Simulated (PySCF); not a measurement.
**Structure from NMR data**

The spectra below were simulated for a compound C5H7F3.

1H NMR (400 MHz, computed): δ 6.67 (m, 1H), 6.36 (m, 1H), 6.14 (m, 1H), 5.49 (m, 1H), 1.47 (dd, J = 22.3, 7.0 Hz, 3H).

13C{1H} NMR (computed): δ 144.7 (CH, ddd, J = 13.6, 8.4, 7.6 Hz), 129.2 (CH, ddd, J = 19.2, 16.1, 11.2 Hz), 119.4 (CH, dd, J = 299.6, 297.2 Hz), 92.3 (CH, d, J = 229.6 Hz), 23.7 (CH3, d, J = 21.9 Hz).

Theory: NMR shieldings at PBE0/pcSseg-1/GIAO, spin–spin couplings from B3LYP/pcJ-1 (spin–dipole term only in couplings to heteroatoms), coordinates at the GFN2-xTB level, in PySCF 2.14 (one averaged value for each set of equivalent atoms, one computed conformer, in vacuum, non-relativistic Hamiltonian).

δ = σ(ref) − σ, references computed at the same level: 1H, 13C against TMS.

**Question.** Which candidate is it?
A. FC(F)C1(F)CCC1
B. C[C@@H]1C[C@H]1C(F)(F)F
C. C[C@@H](F)/C=C/C(F)F
D. C=CCCC(F)(F)F

**Answer.** C. 

The formula gives 1 degree of unsaturation (no ring in the answer). 5 carbon signals for 5 carbons: no two carbons are equivalent. Carbon types of the structure: 4 × CH, 1 × CH3, which accounts for all hydrogens. δC 144.7, 129.2: alkene CH; an sp2 carbon of a C=C bond. δC 119.4: allylic sp3 CH bonded to 2 F; 2 electronegative neighbours deshield it. δC 92.3: allylic sp3 CH bonded to F; deshielded by the electronegative neighbour. δC 23.7: methyl carbon; a saturated carbon with 1 carbon neighbour and no heteroatom attached. δH 6.67: hydrogen on an allylic sp3 CH bonded to 2 F; its carbon carries F, an electronegative neighbour.

The others: FC(F)C1(F)CCC1 would give 4 carbon signals, not 5; C=CCCC(F)(F)F has carbons computed at 145.1, 135.7, 123.7, 39.8, 33.5, with a different DEPT pattern; C[C@@H]1C[C@H]1C(F)(F)F has carbons computed at 136.1, 23.9, 19.7, 14.0, 12.5, with a different DEPT pattern.

C–F couplings over four or more bonds (about 3 Hz to the para carbon of a fluoroarene) are left out. Common functionals overestimate the size of one-bond C–F couplings by tens of Hz; these are unscaled. Splittings below 1 Hz are ignored in the labels, and close J values are merged. Unscaled 3J(H,H) at this level run about 10 % above measured values. Shifts are as computed. Against solution values, carbons near 30 ppm lie about +3 ppm off and those near 130 ppm about +5 ppm. Of 1309 compounds with measured shifts, 239 miss one by over three times the rms of a fit or turn the order of signals round; such compounds aren't used in these exercises. Couplings across =CH–CH2 type bonds come from one rotamer and its mirror image, and can be 1–2 Hz further off. Vicinal couplings across rotatable single bonds and in flexible rings belong to the one computed conformer; a conformer average would change them.

Wall time of the runs with 15 atoms in the input: PBE0/pcSseg-1 NMR shielding (4 runs), 27 to 49 s each; B3LYP/pcJ-1 indirect spin-spin coupling, 2.7 min. They ran on one thread of Arm Neoverse N1 or Arm Neoverse V1 (where recorded). The times give a sense of scale, and aren't a controlled comparison. Some hosts were shared with other jobs.
